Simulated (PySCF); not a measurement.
C₂H₈OSi₃.
Cartesian coordinates in Å at the GFN2-xTB, normal-mode sample at 600 K level; atoms count from 1:
```
atom  x, y, z in Å
Si1   -3.4009    0.2438    0.7771
C2    -1.6971   -0.4170    0.3558
C3    -0.6536   -1.1565    0.1005
Si4    1.1468   -1.4865   -0.2012
O5     2.1524   -0.1830   -0.2484
Si6    2.6608    1.3136   -0.1825
H7    -3.4209    1.1455    1.8519
H8    -4.3884   -0.7626    1.1938
H9    -3.9856    0.6495   -0.6043
H10    1.5404   -2.5313    0.7079
H11    1.1436   -2.1709   -1.4937
H12    1.8068    2.1574    0.6016
H13    3.9221    1.0478    0.4886
H14    2.6933    1.8416   -1.5781
```

Level of theory: TDDFT CAM-B3LYP/def2-SVPD, vertical, gas phase, core orbitals frozen in the response (PySCF 2.14.0, density-fitted response routines). The geometry is no minimum: it is one classical normal-mode sample at 600 K about the GFN2-xTB minimum, 0.90 eV above it at that level.

Transition dipole moments from the ground state, in atomic units and in the frame of the coordinates above (overall signs are arbitrary), for the states with f of 0.002 or more among the lowest 5:

```json
{"state": "S4", "E (eV)": "6.745", "μx": "0.188", "μy": "-0.049", "μz": "-0.005"}
{"state": "S5", "E (eV)": "7.091", "μx": "-1.059", "μy": "0.182", "μz": "0.216"}
```

Task: What oscillator strength does each state have?

Result: f = (2/3) ΔE |μ|² with ΔE in hartree (27.2114 eV).

```json
{"state": "S4", "|μ|² (au)": "0.038", "|μ| (D)": "0.49", "f": "0.006"}
{"state": "S5", "|μ|² (au)": "1.202", "|μ| (D)": "2.79", "f": "0.209"}
```

Task: Which bond between heavy atoms lies closest to the direction of the S5 transition dipole?

Result: C3–Si4, at 2° from it; next Si1–C2 at 11°.

Task: How is the summed strength of these states shared among x, y and z?

Result: (2/3) Σ ΔE μα² gives 0.201 for x, 0.006 for y and 0.008 for z, 0.215 in all.

Task: What peak molar absorption coefficient would the strongest computed level give as a lone Gaussian band 0.4 eV wide at half height?

Result: ε(max) = 2.175×10⁸ f / FWHM, with the width in cm⁻¹. S5: 2.175×10⁸ × 0.2089 / 3226 ≈ 14000 L mol⁻¹ cm⁻¹.

The TDDFT CAM-B3LYP/def2-SVPD run behind this (14 atoms in its input) took 31 s of wall time on one thread (processor not recorded).
